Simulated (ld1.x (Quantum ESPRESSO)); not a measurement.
## Building the TM semilocal potential for Os (PBE, scalar-relativistic).

ld1.x (Quantum ESPRESSO) 7.5 was run on this input:

```
&input
   title='Os', zed=76., rel=1, dft='PBE', iswitch=3,
   config='[Xe] 4f14 5d6 5f-2 6s2 6p0',
   nld=4, rlderiv=1.80, eminld=-9.0, emaxld=5.0, deld=0.04
 /
 &inputp
   pseudotype=1, tm=.true., lloc=0,
   nlcc=.false.,
   file_pseudopw='Os.pp', file_wfcaegen='ae.wfc', file_wfcncgen='nc.wfc'
 /
4
5P  2  1   6.00   0.00  1.20  1.20  0.0
5D  3  2   6.00   0.00  1.65  1.65  0.0
5F  4  3  -2.00   0.20  1.60  1.60  0.0
5S  1  0   2.00   0.00  1.40  1.40  0.0
 &test
   configts(1)='5s2 5p6 5d6 6s2 6p0'
 /
```

Command:

```bash
ld1.x < Os.in > Os.out
```

Resulting log (shortened: banner, matrices, multipoles, cross overlaps and the repeated all-electron block are left out):

```
Program LD1 v.7.5
     --------------------------- All-electron run ----------------------------

     Os
     scalar relativistic calculation

     atomic number is 76.00
     dft =PBE   lsd =0 sic =0 latt =0  beta=0.20 tr2=1.0E-14
     Exchange-correlation= PBE
                           (   1   4   3   4   0   0   0)
     mesh =1275 r(mesh) =  98.91557 a.u. xmin = -7.00 dx = 0.01250
     1 Ry =  13.60569312 eV, c = 137.03599908

     n l     nl                  e(Ry)          e(Ha)          e(eV)
     1 0     1S 1( 2.00)     -5430.1462     -2715.0731    -73880.9027
     2 0     2S 1( 2.00)      -945.6987      -472.8494    -12866.8869
     2 1     2P 1( 6.00)      -823.3600      -411.6800    -11202.3830
     3 0     3S 1( 2.00)      -220.0785      -110.0393     -2994.3208
     3 1     3P 1( 6.00)      -184.1637       -92.0819     -2505.6750
     4 0     4S 1( 2.00)       -46.4449       -23.2225      -631.9155
     4 1     4P 1( 6.00)       -34.6678       -17.3339      -471.6795
     3 2     3D 1(10.00)      -144.0773       -72.0387     -1960.2717
     5 0     5S 1( 2.00)        -6.7289        -3.3645       -91.5514
     5 1     5P 1( 6.00)        -3.7366        -1.8683       -50.8392
     4 2     4D 1(10.00)       -20.0549       -10.0275      -272.8609
     4 3     4F 1(14.00)        -3.8204        -1.9102       -51.9789
     5 2     5D 1( 6.00)        -0.4597        -0.2299        -6.2549
     6 0     6S 1( 2.00)        -0.4518        -0.2259        -6.1465
     6 1     6P 1( 0.00)        -0.0933        -0.0466        -1.2693

     final scf error:  2.4E-15 reached in  25 iterations

     Etot =  -34507.716204 Ry,  -17253.858102 Ha, -469501.397054 eV

     Ekin =   38256.971299 Ry,   19128.485650 Ha,  520512.611316 eV
     Encl =  -85532.524044 Ry,  -42766.262022 Ha,-1163729.274172 eV
     Eh   =   13444.156886 Ry,    6722.078443 Ha,  182917.072883 eV
     Exc  =    -676.320346 Ry,    -338.160173 Ha,   -9201.807080 eV

     normalization and overlap integrals

     s(1S/1S) =  1.000000  <r> =   0.0177  <r2> =    0.0004  r(max) =   0.0110
     s(2S/2S) =  1.000000  <r> =   0.0749  <r2> =    0.0066  r(max) =   0.0636
     s(2P/2P) =  1.000000  <r> =   0.0673  <r2> =    0.0055  r(max) =   0.0520
     s(3S/3S) =  1.000000  <r> =   0.1939  <r2> =    0.0430  r(max) =   0.1794
     s(3P/3P) =  1.000000  <r> =   0.1945  <r2> =    0.0439  r(max) =   0.1772
     s(4S/4S) =  1.000000  <r> =   0.4318  <r2> =    0.2104  r(max) =   0.4042
     s(4P/4P) =  1.000000  <r> =   0.4594  <r2> =    0.2400  r(max) =   0.4250
     s(3D/3D) =  1.000000  <r> =   0.1762  <r2> =    0.0364  r(max) =   0.1450
     s(5S/5S) =  1.000000  <r> =   1.0059  <r2> =    1.1360  r(max) =   0.9110
     s(5P/5P) =  1.000000  <r> =   1.1696  <r2> =    1.5498  r(max) =   1.0323
     s(4D/4D) =  1.000000  <r> =   0.4890  <r2> =    0.2767  r(max) =   0.4357
     s(4F/4F) =  1.000000  <r> =   0.5565  <r2> =    0.3822  r(max) =   0.4042
     s(5D/5D) =  1.000000  <r> =   1.8168  <r2> =    3.9997  r(max) =   1.3590
     s(6S/6S) =  1.000000  <r> =   2.9803  <r2> =   10.1824  r(max) =   2.4763
     s(6P/6P) =  1.000000  <r> =   4.6965  <r2> =   26.2011  r(max) =   3.5582

     ------------------------ End of All-electron run ------------------------

     --------------------- Generating NC pseudopotential ---------------------

      Generating local pot.: lloc=0, matching radius rcloc =   1.4000

      Wfc   5P  rcut= 1.214  Using Troullier-Martins method

      Wfc   5D  rcut= 1.639  Using Troullier-Martins method

      Wfc   5F  rcut= 1.599  Using Troullier-Martins method

     ------------------- End of pseudopotential generation -------------------

     Computing logarithmic derivative in   1.80045
     Computing logarithmic derivative in   1.80045
     Computing the partial wave expansion
       no projector for channel:   0
     R is outside the sphere for l=    1 j= 0.00
     R is outside the sphere for l=    2 j= 0.00
     R is outside the sphere for l=    3 j= 0.00

     ---------------------- Testing the pseudopotential ----------------------

     Os
     scalar relativistic calculation

     atomic number is 76.00   valence charge is 16.00
     dft =PBE   lsd =0 sic =0 latt =0  beta=0.20 tr2=1.0E-14
     mesh =1275 r(mesh) =  98.91557 xmin = -7.00 dx = 0.01250

     n l     nl             e AE (Ry)        e PS (Ry)    De AE-PS (Ry)
     1 0     5S   1( 2.00)       -6.72891       -6.72891        0.00001
     2 1     5P   1( 6.00)       -3.73661       -3.73668        0.00006
     3 2     5D   1( 6.00)       -0.45972       -0.45972       -0.00000
     2 0     6S   1( 2.00)       -0.45176       -0.51807        0.06631  !
     3 1     6P   1( 0.00)       -0.09329       -0.09445        0.00116

     eps = 9.9E-15  iter = 18

     Etot =  -34507.716204 Ry,  -17253.858102 Ha, -469501.397054 eV
     Etotps =  -184.244337 Ry,     -92.122169 Ha,   -2506.771910 eV

     Ekin =      55.941121 Ry,      27.970560 Ha,     761.117725 eV
     Encl =    -376.317868 Ry,    -188.158934 Ha,   -5120.065425 eV
     Ehrt =     150.151092 Ry,      75.075546 Ha,    2042.909674 eV
     Ecxc =     -18.522398 Ry,      -9.261199 Ha,    -252.010059 eV
     Epseu=       4.503716 Ry,       2.251858 Ha,      61.276175 eV

     ---------------------- End of pseudopotential test ----------------------
```

Generation and configuration tests took about 1.9 s on one core of a shared server CPU.

Transferability test of the new file with ld1.x, input:

```
&input
   title='Os', zed=76., rel=1, dft='PBE', iswitch=2,
   config='[Xe] 4f14 5d6 5f-2 6s2 6p0'
 /
 &test
   file_pseudo='Os.pp', nconf=8,
   configts(1)='5s2 5p6 5d6 6s2 6p0',
   configts(2)='5s2 5p6 5d6 6s1 6p0',
   configts(3)='5s2 5p6 5d6 6s0 6p0',
   configts(4)='5s2 5p6 5d5 6s0 6p0',
   configts(5)='5s2 5p6 5d5 6s2 6p1',
   configts(6)='5s2 5p6 5d5 6s2 6p0',
   configts(7)='5s2 5p6 5d6 6s1.5 6p0',
   configts(8)='5s2 5p6 5d6 6s1 6p1'
 /
```

```bash
ld1.x < Os.test.in > Os.test.out
```

Pseudopotential blocks of its output, shortened (energy terms left out):

```
     ---------------------- Testing the pseudopotential ----------------------

     n l     nl             e AE (Ry)        e PS (Ry)    De AE-PS (Ry)
     1 0     5S   1( 2.00)       -6.72891       -6.72891        0.00001
     2 1     5P   1( 6.00)       -3.73661       -3.73668        0.00006
     3 2     5D   1( 6.00)       -0.45972       -0.45972        0.00000
     2 0     6S   1( 2.00)       -0.45176       -0.51807        0.06631  !
     3 1     6P   1( 0.00)       -0.09329       -0.09445        0.00116

     eps = 4.4E-15  iter = 20

     Etot =  -34507.716204 Ry,  -17253.858102 Ha, -469501.397054 eV
     Etotps =  -184.244342 Ry,     -92.122171 Ha,   -2506.771978 eV

     ---------------------- End of pseudopotential test ----------------------

          ---------------------- Testing the pseudopotential ----------------------

     n l     nl             e AE (Ry)        e PS (Ry)    De AE-PS (Ry)
     1 0     5S   1( 2.00)       -7.32049       -7.35884        0.03835  !
     2 1     5P   1( 6.00)       -4.33036       -4.36631        0.03595  !
     3 2     5D   1( 6.00)       -1.03916       -1.06699        0.02783  !
     2 0     6S   1( 1.00)       -0.96585       -1.06364        0.09779  !
     3 1     6P   1( 0.00)       -0.52175       -0.53571        0.01396  !

     eps = 6.8E-15  iter = 23

     Etot =  -34507.012330 Ry,  -17253.506165 Ha, -469491.820349 eV
     Etotps =  -183.458462 Ry,     -91.729231 Ha,   -2496.079532 eV
     dEtot_ae =       0.703875 Ry
     dEtot_ps =       0.785880 Ry,   Delta E=      -0.082006 Ry

     ---------------------- End of pseudopotential test ----------------------

          ---------------------- Testing the pseudopotential ----------------------

     n l     nl             e AE (Ry)        e PS (Ry)    De AE-PS (Ry)
     1 0     5S   1( 2.00)       -7.98976       -8.07426        0.08449  !
     2 1     5P   1( 6.00)       -5.00008       -5.07862        0.07853  !
     3 2     5D   1( 6.00)       -1.68483       -1.74472        0.05990  !
     2 0     6S   1( 0.00)       -1.52855       -1.66255        0.13400  !
     3 1     6P   1( 0.00)       -1.01023       -1.04158        0.03136  !

     eps = 5.6E-15  iter = 23

     Etot =  -34505.769134 Ry,  -17252.884567 Ha, -469474.905810 eV
     Etotps =  -182.099417 Ry,     -91.049708 Ha,   -2477.588784 eV
     dEtot_ae =       1.947070 Ry
     dEtot_ps =       2.144925 Ry,   Delta E=      -0.197855 Ry

     ---------------------- End of pseudopotential test ----------------------

          ---------------------- Testing the pseudopotential ----------------------

     n l     nl             e AE (Ry)        e PS (Ry)    De AE-PS (Ry)
     1 0     5S   1( 2.00)       -8.98368       -9.08075        0.09707  !
     2 1     5P   1( 6.00)       -5.97399       -6.06401        0.09002  !
     3 2     5D   1( 5.00)       -2.57129       -2.64154        0.07024  !
     2 0     6S   1( 0.00)       -2.23706       -2.40840        0.17134  !
     3 1     6P   1( 0.00)       -1.62213       -1.66263        0.04050  !

     eps = 7.2E-15  iter = 27

     Etot =  -34503.648948 Ry,  -17251.824474 Ha, -469446.059215 eV
     Etotps =  -179.913671 Ry,     -89.956836 Ha,   -2447.850200 eV
     dEtot_ae =       4.067256 Ry
     dEtot_ps =       4.330671 Ry,   Delta E=      -0.263415 Ry

     ---------------------- End of pseudopotential test ----------------------

          ---------------------- Testing the pseudopotential ----------------------

     n l     nl             e AE (Ry)        e PS (Ry)    De AE-PS (Ry)
     1 0     5S   1( 2.00)       -7.05723       -7.05304       -0.00419
     2 1     5P   1( 6.00)       -4.05080       -4.04816       -0.00264
     3 2     5D   1( 5.00)       -0.70918       -0.70909       -0.00010
     2 0     6S   1( 2.00)       -0.59522       -0.67821        0.08299  !
     3 1     6P   1( 1.00)       -0.17682       -0.18122        0.00439

     eps = 2.4E-15  iter = 17

     Etot =  -34507.267514 Ry,  -17253.633757 Ha, -469495.292304 eV
     Etotps =  -183.798798 Ry,     -91.899399 Ha,   -2500.710037 eV
     dEtot_ae =       0.448691 Ry
     dEtot_ps =       0.445544 Ry,   Delta E=       0.003146 Ry

     ---------------------- End of pseudopotential test ----------------------

          ---------------------- Testing the pseudopotential ----------------------

     n l     nl             e AE (Ry)        e PS (Ry)    De AE-PS (Ry)
     1 0     5S   1( 2.00)       -7.54128       -7.53962       -0.00166
     2 1     5P   1( 6.00)       -4.53571       -4.53599        0.00028
     3 2     5D   1( 5.00)       -1.19014       -1.19347        0.00333
     2 0     6S   1( 2.00)       -1.04202       -1.13539        0.09336  !
     3 1     6P   1( 0.00)       -0.56681       -0.57245        0.00564  !

     eps = 8.1E-15  iter = 18

     Etot =  -34506.901985 Ry,  -17253.450992 Ha, -469490.319033 eV
     Etotps =  -183.428049 Ry,     -91.714025 Ha,   -2495.665750 eV
     dEtot_ae =       0.814220 Ry
     dEtot_ps =       0.816293 Ry,   Delta E=      -0.002073 Ry

     ---------------------- End of pseudopotential test ----------------------

          ---------------------- Testing the pseudopotential ----------------------

     n l     nl             e AE (Ry)        e PS (Ry)    De AE-PS (Ry)
     1 0     5S   1( 2.00)       -7.01393       -7.03224        0.01831  !
     2 1     5P   1( 6.00)       -4.02287       -4.04017        0.01729  !
     3 2     5D   1( 6.00)       -0.74007       -0.75360        0.01353  !
     2 0     6S   1( 1.50)       -0.70182       -0.78340        0.08158  !
     3 1     6P   1( 0.00)       -0.29791       -0.30488        0.00696  !

     eps = 6.2E-15  iter = 19

     Etot =  -34507.428566 Ry,  -17253.714283 Ha, -469497.483533 eV
     Etotps =  -183.919645 Ry,     -91.959822 Ha,   -2502.354244 eV
     dEtot_ae =       0.287638 Ry
     dEtot_ps =       0.324697 Ry,   Delta E=      -0.037059 Ry

     ---------------------- End of pseudopotential test ----------------------

          ---------------------- Testing the pseudopotential ----------------------

     n l     nl             e AE (Ry)        e PS (Ry)    De AE-PS (Ry)
     1 0     5S   1( 2.00)       -6.86133       -6.89222        0.03089  !
     2 1     5P   1( 6.00)       -3.86977       -3.89824        0.02848  !
     3 2     5D   1( 6.00)       -0.58188       -0.60239        0.02051  !
     2 0     6S   1( 1.00)       -0.54099       -0.62537        0.08438  !
     3 1     6P   1( 1.00)       -0.15568       -0.16460        0.00892  !

     eps = 6.3E-15  iter = 20

     Etot =  -34507.344500 Ry,  -17253.672250 Ha, -469496.339761 eV
     Etotps =  -183.802370 Ry,     -91.901185 Ha,   -2500.758642 eV
     dEtot_ae =       0.371704 Ry
     dEtot_ps =       0.441972 Ry,   Delta E=      -0.070268 Ry

     ---------------------- End of pseudopotential test ----------------------
```
